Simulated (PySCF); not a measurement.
H$_{2}$BClF$_{2}$S (SMILES FB(F)Cl.S), singlet, at the geometry of the source list. Base run: DF-PBE0/def2-SV(P) run with PySCF.

Input for PySCF:
```python
from pyscf import gto, scf, dft

mol = gto.Mole()
mol.atom = '''
    B     0.842900    0.562700   -0.165600
    F     1.728300   -0.239600   -0.735300
    F     0.853400    0.550200    1.165200
    Cl    0.270200    1.975200   -1.003000
    S    -1.100600   -0.958200   -0.354100
    H    -0.729000   -1.709900    0.682700
    H    -1.865200   -0.180400    0.410100
'''
mol.basis = 'def2-sv(p)'
mol.charge = 0
mol.spin = 0
mol.verbose = 4
mol.max_memory = 1800
mol.build()

mf = dft.RKS(mol)
mf.xc = 'pbe0'
mf = mf.density_fit(auxbasis='def2-universal-jkfit')
mf.kernel()
```

The job was repeated with other settings on one machine. Differences are taken from the largest basis of the def2 family in the series, which isn't the basis-set limit (def2-QZVPP: -8.590 eV). The cheapest run took around 5 core-seconds (rough).

```json
[
 {"setting": "def2-SV(P)", "basis functions": "82", "cost, times the cheapest (rough)": "1", "difference in HOMO energy (eV)": "0.104"},
 {"setting": "def2-SVP", "basis functions": "88", "cost, times the cheapest (rough)": "1", "difference in HOMO energy (eV)": "0.117"},
 {"setting": "def2-TZVP", "basis functions": "179", "cost, times the cheapest (rough)": "2", "difference in HOMO energy (eV)": "0.024"},
 {"setting": "def2-TZVPP", "basis functions": "205", "cost, times the cheapest (rough)": "2", "difference in HOMO energy (eV)": "0.023"},
 {"setting": "def2-QZVPP", "basis functions": "371", "cost, times the cheapest (rough)": "7", "difference in HOMO energy (eV)": "reference"}
]
```

Times come from a shared machine, hold the start-up and are rough.
